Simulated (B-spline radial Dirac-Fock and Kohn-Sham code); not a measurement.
**Core and valence levels of Np⁶⁸⁺**

System: neptunium as Np⁶⁸⁺, configuration [Ar] 3d7; nuclear rms radius 5.7436 fm (A = 237).

The run's input, task.json:

```json
{"items": [{
  "Z": 93,
  "q": 68,
  "cfg": [[1, 0, 2], [2, 0, 2], [2, 1, 6], [3, 0, 2], [3, 1, 6], [3, 2, 7]],
  "A": 237,
  "rrms": 5.7436,
  "do": ["binding"]
}]}
```

Run with: `python xray_run.py task.json out`

Level of theory: multi-electron Dirac-Fock with separately optimised hole states, Breit and Lamb-shift corrections added in first order; a B-spline atomic structure program. Correlation energy is missing from these numbers. Energies are counted from the vacuum level.

All terms are in eV, carry their sign (relaxation lowers the binding energy) and add up to the binding energy; ⟨r⟩ is the mean radius of the orbital in the initial state.

```csv
subshell,−ε (Koopmans),relaxation,Gaunt,retardation,QED,binding energy,⟨r⟩ (bohr)
K,124462.5,-53.31,-549.18,52.53,-266.60,123646.0,0.013
L1,27392.4,-17.09,-68.40,5.27,-44.99,27267.2,0.055
L2,26599.8,-21.62,-113.23,10.19,-4.04,26471.1,0.045
L3,22519.7,-16.84,-71.27,16.78,-6.20,22442.1,0.055
M1,10192.1,-2.54,-16.21,1.48,-11.44,10163.3,0.140
M2,9851.0,-3.22,-26.06,2.25,-1.53,9822.4,0.131
M3,8827.0,-2.32,-16.51,4.16,-1.98,8810.3,0.148
"M4,5",8228.2,-3.24,-10.19,1.57,0.21,8216.5,0.131
```

For the deepest level, K (1s), the Breit terms make up -0.402 % of the binding energy, QED -0.216 % and orbital relaxation -0.043 %.

Going to the tabulated ground configuration of the next ion removes an electron from M4,5 (3d), computed at 8216.5 eV. NIST lists 8130 ± 50 eV as the ionisation energy of this species (theoretical), -86.55 eV from the computed value. Where a p, d or f shell is open in either ion the computed value averages over both j values and all terms, while the table refers to the lowest levels; that difference holds spin-orbit splitting (largest in heavy or highly charged ions), term energies where several electrons share open shells, and correlation, and it can reach 10 % or more.
